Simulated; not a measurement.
## Energy profile

The step: CH₆AlN ([CH3][AlH][NH2]) + SiH₄ → CH₈AlNSi ([CH3][Al]([NH2])[SiH3]) + H₂; bonds formed: Al1–Si6, H2–H5; bonds broken: Al1–H2, H5–Si6 (atoms numbered as in the saddle structure below).

```
14
angstrom
Al -0.2881 0.3068 0.5588
H -1.6721 0.9378 -0.2622
C 1.1605 1.6048 0.5354
N -0.8574 -0.7966 1.8297
H -1.1639 0.2205 -0.8886
Si 0.0080 -1.0932 -1.6630
H 1.2074 2.1302 -0.4217
H 2.1270 1.1218 0.7002
H 1.0246 2.3481 1.3256
H -1.7914 -0.8033 2.2036
H -0.3557 -1.6116 2.1406
H -1.0686 -2.0178 -2.1156
H 1.0962 -1.9440 -1.0863
H 0.5736 -0.4033 -2.8564
```

Electronic energies by CCSD(T) at an estimated basis limit (MP2 extrapolated from triple and quadruple zeta, plus CCSD(T) − MP2 in triple zeta), on PBE0-D4/def2-TZVP structures; CH$_{10}$AlNSi, closed shell; no counterpoise correction. Program: an electronic-structure code. Basis: def2-TZVPP and def2-QZVPP. Cores are frozen in the correlated methods. Extrapolation: Hartree–Fock as exp(−7.88 √X), correlation as X^−2.97.

Problem. Give the profile in eV, counted from the separated reactants. (To be estimated.)

Solution. Computed:
```tsv
point	eV
separated: CH$_{6}$AlN (linked as [CH3][AlH][NH2]; Al1, H2, C3, N4, H7, H8, H9, H10, H11; singlet) + SiH$_{4}$ (H5, Si6, H12, H13, H14; singlet)	0.000
start structure	-0.123
saddle	1.537
end structure	0.084
separated: CH$_{8}$AlNSi (linked as [CH3][Al]([NH2])[SiH3]; Al1, C3, N4, Si6, H7, H8, H9, H10, H11, H12, H13, H14; singlet) + H$_{2}$ (H2, H5; singlet)	0.120
```

The T1 diagnostic stays at or below 0.013.

For scale, one of the runs: CCSD(T)/def2-TZVPP, 286 basis functions, launched by `dft run in.yaml --threads 8 --pin off --events-out ev --progress --plain --max-ram 19148MiB`. Hardware: 8 CPU threads of an AMD EPYC 7R43, shared host. Wall time 98 s; peak host memory 8.1 GiB.
